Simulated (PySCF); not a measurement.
Two probes of the same atoms: core binding energy and nuclear shielding

Compound: C6H10NPS.
Bonds: C1–C2, C2–S3 (aromatic), S3–C4 (aromatic), C4–P5 (aromatic), P5–C6 (aromatic), C6–N7, N7–C8, N7–C9, C2–C6 (aromatic). Hydrogens: H10, H11, H12 on C1; H13 on C4; H14, H15, H16 on C8; H17, H18, H19 on C9.

Binding energies: delta-SCF UKS SCAN, pcX-2 on the ionised atom, pcseg-1 elsewhere, spin-free X2C in PySCF 2.14.0. Shieldings: GIAO HF/pcSseg-1, non-relativistic, same geometry.

```json
{"atom": "C1", "isotropic shielding (ppm)": "176.4"}
{"atom": "C2", "isotropic shielding (ppm)": "40.9"}
{"atom": "C4", "isotropic shielding (ppm)": "7.9"}
{"atom": "C6", "isotropic shielding (ppm)": "10.6"}
{"atom": "C8", "isotropic shielding (ppm)": "148.4"}
```

**Question.** What are the C 1s binding energies of these atoms?

**Answer.** 
```tsv
atom	environment	C 1s (eV)	isotropic shielding (ppm)
C4	aromatic CH next to a ring sulfur	290.10	7.9
C2	substituted aromatic carbon	290.38	40.9
C6	aromatic carbon bearing nitrogen	290.52	10.6
C1	benzylic-type carbon	290.83	176.4
C8	N-methyl carbon	291.31	148.4
```

**Question.** Among the listed atoms, is the one with the highest binding energy also the least shielded?

**Answer.** No. The highest binding energy is at C8 (291.31 eV, shielding 148.4 ppm), the lowest shielding at C4 (7.9 ppm, 290.10 eV).

By binding energy: C4 < C2 < C6 < C1 < C8. By shielding: C4 < C6 < C2 < C8 < C1.

Of atoms equivalent by bonding only the ionised one is listed; its partners' own values can differ in this conformer. Geometry: PBE0-D3(BJ)/def2-SVP; no solvent, vibrations or thermal averaging.

The values belong to the conformer `[CH3:1][c:2]1[s:3][cH:4][p:5][c:6]1[N:7]([CH3:8])[CH3:9]`: P5–C6–N7–C8 27°.

Of two timed runs behind this (inputs of 19 atoms), the shorter took 19 s of wall time and the longer 3 min, on one thread of Arm Neoverse V2. Among them: HF/pcSseg-1 NMR shielding, 19 s. The hosts were shared, so the times are rough.
